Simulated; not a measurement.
Values are calculated unless marked as measured or tabulated.
Nb4+, 37 electrons, occupied as [Kr] 4d1.

Code: a radial shooting solver on a logarithmic mesh with Libxc functionals. Model: scalar-relativistic Kohn-Sham, PBEsol, spin-polarised, spherical densities, point nucleus; open shells are filled with parallel spins first (spin-orbit coupling, left out, can overturn this in heavy ions).

Energy parts (hartree):
| part | energy |
|---|---|
| total | -3814.48392 |
| kinetic | 3927.42276 |
| electron-nucleus | -9129.01955 |
| Hartree | 1502.28907 |
| exchange-correlation | -115.17620 |

Orbitals (lengths in bohr, moments of r in powers of bohr; r(90%) holds 90 % of the orbital's charge):
orbital,occ.,eigenvalue (hartree),<r^4>,r(90%)
1s down,1,-692.4823,8.000e-06,0.0647
1s up,1,-692.4821,8.000e-06,0.0647
2s up,1,-98.36887,0.001495,0.244
2s down,1,-98.36393,0.001495,0.244
2p up,3,-88.03801,0.001072,0.224
2p down,3,-88.03433,0.001072,0.224
3s up,1,-17.83645,0.07887,0.656
3s down,1,-17.83358,0.07883,0.656
3p up,3,-14.46083,0.08783,0.675
3p down,3,-14.45763,0.08776,0.675
3d up,5,-8.94130,0.09977,0.694
3d down,5,-8.93648,0.09955,0.694
4s up,1,-3.81326,3.170,1.65
4s down,1,-3.78428,3.143,1.64
4p up,3,-2.90841,4.869,1.84
4p down,3,-2.87607,4.832,1.83
4d up,1,-1.61103,14.63,2.43
4d down,0,-1.57455,14.71,2.44
5s up,0,-1.29285,80.22,3.69
5s down,0,-1.26316,80.54,3.69
5p up,0,-1.04811,133.0,4.19
4f up,0,-0.66545,185.2,4.62

The highest occupied level is 4d up at -43.838 eV. Summed over all electrons, <r^2> = 20.86 bohr^2, which gives a Langevin (diamagnetic) susceptibility term of -16.5 x 10^-6 cm^3/mol. For comparison, the ionisation energy in NIST's Atomic Spectra Database is 50.573 eV (measured). In exact Kohn-Sham theory the highest level is minus the ionisation energy, but local and semilocal functionals leave it too shallow, through self-interaction and a potential that decays too fast; potentials with the right tail come closer. Spin moment in Bohr magnetons: 1.

Timing: the run behind this took 0.2 s on one thread (processor not recorded).
